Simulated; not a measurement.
A nudged elastic band was laid between two geometries of C2H9BOSi (14 atoms, charge 0, multiplicity 1).

These are results of RKS PBE-D4/def2-SVP, not measurements.

```
movable images  : 5
climbing image  : yes
spring          : 5.0 eV/Å²
optimiser       : quadratic models (default)
start path      : through a guess of the saddle point
force threshold : 0.03 eV/Å
iteration limit : 60
end points      : relaxed
```

Image 0:

```xyz
14
Properties=species:S:1:pos:R:3
B -0.036 1.811 1.847
O -0.591 0.901 1.017
C -0.212 -0.484 1.010
Si 0.663 -0.910 -0.641
C -0.438 -0.434 -2.095
H 0.810 1.470 2.663
H -0.428 2.957 1.728
H 0.440 -0.720 1.882
H -1.138 -1.091 1.110
H 0.963 -2.387 -0.628
H 1.965 -0.152 -0.685
H -1.369 -1.036 -2.099
H 0.078 -0.588 -3.063
H -0.721 0.636 -2.015
```

Image 6:

```xyz
14
Properties=species:S:1:pos:R:3
B 0.086 1.862 1.798
O -0.524 0.973 0.984
C -0.249 -0.435 1.020
Si 0.600 -0.973 -0.612
C -0.459 -0.464 -2.086
H 0.892 1.483 2.637
H -0.219 3.030 1.642
H 0.379 -0.694 1.903
H -1.219 -0.969 1.131
H 0.791 -2.468 -0.552
H 1.953 -0.314 -0.671
H 0.050 -0.684 -3.046
H -0.665 0.624 -2.040
H -1.430 -0.999 -2.079
```

**Question.** Which bonds break or form, and what moves?

**Answer.** No bond is made or broken. The dihedral C3–Si4–C5–H12 goes from -64 to 175°. The two ends are copies of one structure, up to a mirror image or an exchange of like atoms.

**Question.** What energy profile does the band end with?

**Answer.** The run converged. The highest image is number 2 of 0 to 6, 0.063 eV above the ends, which have the same energy within 2 meV. A vibrational analysis at the climbing image gives one clearly imaginary mode, 159i cm⁻¹: a first-order saddle point.

| image | path coordinate (Å) | energy (eV) | dihedral C3–Si4–C5–H12 (°) |
| --- | --- | --- | --- |
| 0 | 0.00 | 0.000 | -64 |
| 1 | 0.89 | 0.029 | -93 |
| 2 | 1.79 | 0.063 | -125 |
| 3 | 2.28 | 0.053 | -141 |
| 4 | 2.77 | 0.028 | -158 |
| 5 | 3.26 | 0.007 | -173 |
| 6 | 3.75 | 0.000 | 175 |

**Question.** What is the geometry of the highest image?

**Answer.** 
```xyz
14
Properties=species:S:1:pos:R:3
B 0.058 1.867 1.757
O -0.545 0.932 0.991
C -0.209 -0.463 1.043
Si 0.604 -0.994 -0.611
C -0.473 -0.432 -2.066
H 0.914 1.544 2.570
H -0.306 3.016 1.585
H 0.457 -0.679 1.909
H -1.152 -1.034 1.191
H 0.761 -2.493 -0.565
H 1.977 -0.376 -0.678
H -0.748 -1.277 -2.728
H 0.053 0.325 -2.680
H -1.406 0.035 -1.690
```

**Question.** What are the harmonic wavenumbers there?

**Answer.** 159i, 68, 83, 161, 270, 359, 436, 484, 596, 639, 679, 746, 821, 828, 871, 912, 918, 985, 1000, 1162, 1206, 1221, 1231, 1361, 1383, 1391, 1407, 2144, 2154, 2468, 2584, 2949, 2986, 3015, 3083, 3090 cm⁻¹.

Time of the run: 3 min on 2 threads of Arm Neoverse V2, with other jobs on the host, peak memory 0.16 GiB.
